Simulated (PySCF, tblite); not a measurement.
Isomers of C6H10F (doublet state). Level: GFN2-xTB in tblite, geometry and Hessian alike; calculated harmonic values, unscaled, isolated species. Against measured fundamentals such values can be off by several per cent, at times by over 20. One conformer each. Open shells enter through the occupations alone, without spin polarisation, and single modes of such species can be off by tens of per cent.

Electronic energies: B3LYP/pcH-1 single points on the GFN2-xTB geometries (PySCF, gas phase).

```csv
SMILES,"electronic energy, lowest = 0 (kJ/mol)"
CC[C@H](C)/C=[C]\F,124.3
C[CH][C@@H](C)/C=C/F,72.3
C[C@@H]1CC[C]1CF,85.9
CC[C](C)/C=C/F,0.0
C[C]1CC[C@@H]1CF,84.2
CC[C@H](C)/[C]=C\F,118.1
```

Q: How do GFN2-xTB zero-point energies change the relative energies?

A: 
```tsv
SMILES	ZPE (kJ/mol)	of it from modes above 1550 cm⁻¹	electronic (kJ/mol)	with ZPE, lowest = 0 (kJ/mol)	lowest mode (cm⁻¹)	rings
CC[C](C)/C=C/F	371.7	180.9	0.0	0.0	70	0
C[CH][C@@H](C)/C=C/F	366.8	190.9	72.3	67.4	43	0
C[C]1CC[C@@H]1CF	373.0	176.3	84.2	85.5	51	1
C[C@@H]1CC[C]1CF	374.2	177.8	85.9	88.3	43	1
CC[C@H](C)/[C]=C\F	371.6	190.9	118.1	118.0	14	0
CC[C@H](C)/C=[C]\F	374.9	191.1	124.3	127.5	36	0
```

The zero-point energies span 8.1 kJ/mol, from `C[CH][C@@H](C)/C=C/F` to `CC[C@H](C)/C=[C]\F`. The order is unchanged.

Q: And how do the electronic energies of GFN2-xTB itself compare?

A: `CC[C](C)/C=C/F` 0.0; `C[CH][C@@H](C)/C=C/F` 85.9; `C[C]1CC[C@@H]1CF` 37.9; `C[C@@H]1CC[C]1CF` 37.8; `CC[C@H](C)/[C]=C\F` 121.3; `CC[C@H](C)/C=[C]\F` 125.2 kJ/mol, lowest = 0. Against the energies above, taken from the same isomer `CC[C](C)/C=C/F`, the largest difference is 48.1 kJ/mol.

Q: What do entropy and thermal enthalpy add at 298.15 K and 1 bar (rigid rotor, harmonic oscillator, one conformer each)?

A: 
```
              SMILES  point group  symmetry number  S (J/(mol K))  H − H(0) (kJ/mol)  ZPE + H − H(0) − TS (kJ/mol)
      CC[C](C)/C=C/F           C1                1          387.6              25.81                         282.0
C[CH][C@@H](C)/C=C/F           C1                1          405.8              27.15                         273.0
    C[C]1CC[C@@H]1CF           C1                1          387.5              24.30                         281.7
    C[C@@H]1CC[C]1CF           C1                1          381.1              23.71                         284.3
  CC[C@H](C)/C=[C]\F           C1                1          389.7              25.42                         284.2
```

S holds R ln(2S + 1) for the spin.

Not tabulated: `CC[C@H](C)/[C]=C\F` (lowest mode only 14 cm⁻¹).

Wall-clock times with 17 atoms in the input: PySCF (6 runs), 52 to 75 s each. They ran on one thread of Arm Neoverse V1 or Arm Neoverse V2. The times give a sense of scale. The hosts were shared, so the times are rough.
